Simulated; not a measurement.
The radon ion Rn40+, configuration [Kr] 4d10.

Method: scalar-relativistic Kohn-Sham, PBE, spin-unpolarised, spherical densities, point nucleus; computed with a radial shooting solver on a logarithmic mesh with Libxc functionals.

Energy parts (hartree):
total: -22603.6462
kinetic: 26082.5795
electron-nucleus: -53739.9754
Hartree: 5403.2950
exchange-correlation: -349.5455

Orbitals (lengths in bohr, moments of r in powers of bohr; r(max) is where P^2 peaks):
\begin{tabular}{lrrrr}
orbital & occ. & eigenvalue (hartree) & r(max) & <r^2> \\ \hline
1s & 2 & -3688.024 & 0.009115 & 0.0003147 \\
2s & 2 & -722.9841 & 0.05339 & 0.004748 \\
2p & 6 & -622.3062 & 0.04491 & 0.004121 \\
3s & 2 & -224.2851 & 0.1504 & 0.03009 \\
3p & 6 & -195.7404 & 0.1515 & 0.03144 \\
3d & 10 & -168.7909 & 0.1236 & 0.02598 \\
4s & 2 & -94.91162 & 0.3259 & 0.1264 \\
4p & 6 & -84.76166 & 0.3412 & 0.1395 \\
4d & 10 & -74.22034 & 0.3378 & 0.1422 \\
\end{tabular}

The highest occupied level is 4d at -2019.6 eV. For comparison, the ionisation energy in NIST's Atomic Spectra Database is 2033 eV (theoretical). In exact Kohn-Sham theory the highest level is minus the ionisation energy, but local and semilocal functionals leave it too shallow, through self-interaction and a potential that decays too fast; potentials with the right tail come closer. Summed over all electrons, <r^2> = 3.056 bohr^2, which gives a Langevin (diamagnetic) susceptibility term of -2.42 x 10^-6 cm^3/mol. The density falls to 0.001 e/bohr^3 at r = 0.99 bohr.

Beside tabulated values, note that scalar-relativistic runs lack spin-orbit coupling.

The run behind this took 0.15 s of wall time on one thread (processor not recorded).
